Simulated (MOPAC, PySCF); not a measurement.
C2H7BO, SMILES `O(C)BC` (C–B–O–C torsion 180°), neutral singlet in the gas phase. 

Cartesian coordinates (Å):
```xyz
11

C      1.8777    -0.0965     0.3680
B      0.4533     0.2769    -0.1477
O     -0.6109    -0.4461     0.2536
C     -1.9234    -0.1576    -0.1763
H      1.8840    -0.9592     1.0365
H      2.5447    -0.3010    -0.4769
H      2.3247     0.7564     0.8912
H      0.2671     1.2021    -0.9021
H     -2.3312    -1.0325    -0.6872
H     -2.5447     0.0576     0.6958
H     -1.9412     0.7000    -0.8549
```
Charge 0, spin multiplicity 1.

All levels are single points at this geometry (PBE0-D4/def2-TZVP); Pople sets use spherical d functions. Orbital energies aren't observables, and empty levels follow the basis.

| level | HOMO (eV) | LUMO (eV) | gap (eV) | dipole (D) | vertical IE, Delta-SCF (eV) |
|---|---|---|---|---|---|
| PBE-D3(BJ)/def2-TZVP in PySCF | -6.90 | -0.75 | 6.15 | 1.02 | 10.28 |
| PBE0-D4/def2-TZVP in PySCF | -8.37 | 0.25 | 8.62 | 1.03 | 10.67 |
| B3LYP/3-21G in PySCF | -7.76 | 0.62 | 8.38 | 1.40 | – |
| B3LYP/6-311+G** in PySCF | -8.19 | -0.16 | 8.03 | 1.15 | – |
| PBE/6-31G* in PySCF | -6.59 | -0.25 | 6.34 | 1.05 | 10.12 |
| SVWN5/6-31G* in PySCF | -6.64 | -0.47 | 6.17 | 1.05 | 10.21 |
| AM1 in MOPAC | -10.87 | 2.38 | 13.26 | 1.01 | – |
| PM3 in MOPAC | -11.46 | 1.42 | 12.89 | 0.90 | – |
| PM6 in MOPAC | -10.43 | 1.33 | 11.76 | 1.51 | – |
